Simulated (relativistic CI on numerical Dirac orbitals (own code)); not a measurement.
**Calculated levels, Cf5+**

These numbers are calculated, not measured: Dirac-Coulomb-Breit CI, separate exchange-only KLI orbitals for each configuration, a model potential for QED, valence Slater integrals scaled by 0.8 (own radial code, finite nucleus).

Configurations in the expansion (outside the closed core [Rn]): 5f7.

The lowest level is 5f7 8S°_7/2, with 71 % of that term; Hund's rules for 5f7 give 8S° with J = 7/2, in agreement.

```tsv
No.	Configuration	Term	J	E (cm⁻¹)	%	Landé g	jj configuration (%)
1	5f7	8S°	7/2	0.0	71	1.898	5f5/2^4 5f7/2^3 (34)
2	5f7	4D°	7/2	18313.6	16	1.236	5f7/2 (71)
3	5f7	6P°	5/2	23829.9	39	1.597	5f5/2^5 5f7/2^2 (58)
4	5f7	6I°	7/2	24970.5	35	0.938	5f5/2^5 5f7/2^2 (62)
5	5f7	6I°	9/2	26177.9	39	1.032	5f5/2^5 5f7/2^2 (75)
6	5f7	6P°	3/2	27047.9	55	2.096	5f5/2^4 5f7/2^3 (45)
7	5f7	6I°	17/2	28383.7	57	1.220	5f5/2^5 5f7/2^2 (54)
8	5f7	6I°	11/2	29344.8	61	1.067	5f5/2^4 5f7/2^3 (41)
9	5f7	6I°	13/2	30600.0	65	1.144	5f5/2^4 5f7/2^3 (39)
10	5f7	6I°	15/2	31199.3	72	1.205	5f5/2^4 5f7/2^3 (51)
11	5f7	6D°	9/2	31372.9	37	1.281	5f5/2^4 5f7/2^3 (66)
12	5f7	6D°	7/2	33877.6	25	1.400	5f5/2^5 5f7/2^2 (49)
13	5f7	4G°	5/2	36176.2	21	0.990	5f5/2^5 5f7/2^2 (49)
14	5f7	6I°	7/2	36773.0	25	1.065	5f5/2^4 5f7/2^3 (46)
15	5f7	6D°	1/2	37642.0	88	3.078	5f5/2^4 5f7/2^3 (52)
16	5f7	6P°	5/2	37786.5	32	1.555	5f5/2^4 5f7/2^3 (41)
17	5f7	6G°	11/2	38259.8	31	1.287	5f5/2^4 5f7/2^3 (45)
18	5f7	6D°	3/2	38479.8	49	1.828	5f5/2^4 5f7/2^3 (52)
19	5f7	6G°	9/2	39049.5	18	1.252	5f5/2^5 5f7/2^2 (52)
20	5f7	4N°	17/2	39435.5	31	1.003	5f5/2^4 5f7/2^3 (51)
21	5f7	6G°	3/2	40036.3	33	0.616	5f5/2^4 5f7/2^3 (59)
22	5f7	4H°	13/2	41798.7	20	1.083	5f5/2^5 5f7/2^2 (54)
23	5f7	4G°	11/2	41939.9	23	1.133	5f5/2^5 5f7/2^2 (53)
24	5f7	6G°	13/2	42835.5	44	1.283	5f5/2^4 5f7/2^3 (43)
25	5f7	4G°	9/2	43551.7	22	1.169	5f5/2^4 5f7/2^3 (40)
26	5f7	2G°	7/2	44082.7	16	1.034	5f5/2^4 5f7/2^3 (50)
27	5f7	4D°	1/2	44227.1	49	-0.231	5f5/2^4 5f7/2^3 (46)
28	5f7	6G°	7/2	44686.7	23	1.245	5f5/2^4 5f7/2^3 (50)
29	5f7	4N°	19/2	45433.2	47	1.036	5f5/2^4 5f7/2^3 (92)
30	5f7	4L°	13/2	46283.0	34	1.026	5f5/2^4 5f7/2^3 (83)
```

Energies count from the lowest computed level; ° marks odd parity. Filled j subshells are mostly left out of the jj labels.

The mean weight of the leading LS term, summed over parents, in these 30 levels is 39 %, and that of the leading jj configuration (from the same eigenvectors) 54 %, so jj coupling describes them better and the LS labels are nominal.

One configuration and one scale for all Slater integrals: terms of lower spin can come out thousands of cm⁻¹ low, and their order can be wrong.

LS names give the leading component of a level, which can be under half, so a name can repeat, a term be missing and a line seem to break the LS rules.

Cost: the calculation behind this took 0.55 s on one thread (processor not recorded).
